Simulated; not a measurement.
Values are calculated unless marked as measured or tabulated.
All-electron atom: the cobalt ion Co4+ in [Ar] 3d5 (the NIST ground configuration). Level of theory: Dirac Kohn-Sham, PBEsol, spin-unpolarised, spherical densities, finite nucleus; open shells fill j = l - 1/2 first; Fermi nuclear charge, rms radius 3.7875 fm (a radial shooting solver on a logarithmic mesh with Libxc functionals).

Unscreened Slater integrals over Kohn-Sham orbitals (eV). Large and small components are both included. Empty in this configuration: 4s1/2.

\begin{tabular}{lr}
integral & value \\ \hline
F0(3d5/2,3d5/2) & 28.392 \\
F2(3d5/2,3d5/2) & 13.469 \\
F4(3d5/2,3d5/2) & 8.4472 \\
F0(3d5/2,3d3/2) & 28.442 \\
F2(3d5/2,3d3/2) & 13.490 \\
G2(3d5/2,3d3/2) & 13.477 \\
G4(3d5/2,3d3/2) & 8.4522 \\
F0(3d5/2,3p3/2) & 29.489 \\
F2(3d5/2,3p3/2) & 14.166 \\
G1(3d5/2,3p3/2) & 17.416 \\
G3(3d5/2,3p3/2) & 10.683 \\
F0(3d5/2,3p1/2) & 29.643 \\
G3(3d5/2,3p1/2) & 10.742 \\
F0(3d5/2,4s1/2) & 15.104 \\
G2(3d5/2,4s1/2) & 1.7515 \\
F0(3d3/2,3d3/2) & 28.493 \\
F2(3d3/2,3d3/2) & 13.511 \\
F0(3d3/2,3p3/2) & 29.542 \\
F2(3d3/2,3p3/2) & 14.187 \\
G1(3d3/2,3p3/2) & 17.429 \\
G3(3d3/2,3p3/2) & 10.692 \\
F0(3d3/2,3p1/2) & 29.697 \\
G1(3d3/2,3p1/2) & 17.562 \\
F0(3d3/2,4s1/2) & 15.111 \\
G2(3d3/2,4s1/2) & 1.7408 \\
F0(3p3/2,3p3/2) & 30.902 \\
F2(3p3/2,3p3/2) & 15.513 \\
F0(3p3/2,3p1/2) & 31.069 \\
G2(3p3/2,3p1/2) & 15.580 \\
F0(3p3/2,4s1/2) & 15.305 \\
G1(3p3/2,4s1/2) & 1.2363 \\
F0(3p1/2,3p1/2) & 31.239 \\
F0(3p1/2,4s1/2) & 15.326 \\
G1(3p1/2,4s1/2) & 1.2273 \\
F0(4s1/2,4s1/2) & 12.120 \\
\end{tabular}

Timing: the calculation behind this needed 0.08 s of wall time on one thread of Arm Neoverse V2. The host was shared, so the time is rough.
